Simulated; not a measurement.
gold atom (Au), doublet (core potentials on Au).

The input:
Input:
```yaml
crystal:
  periodic: [false, false, false]
  atoms:
    - {symbol: Au, position_ang: [0.00000000, 0.00000000, 0.00000000]}
basis:
  gaussian:
    orbitals: def2-SV_P_.json
hamiltonian:
  xc: {name: wB97X}
magnetization: {spin_polarized: true, initial_magnetization: 1}
```
The basis file holds def2-SV(P) in the JSON format of the Basis Set Exchange.

Question: What does this run give for the total energy, <S^2>, number of basis functions?

Answer: 
```yaml
total_energy: -135.7229 Eh
"<S^2>": 0.750
number_of_basis_functions: 25
```
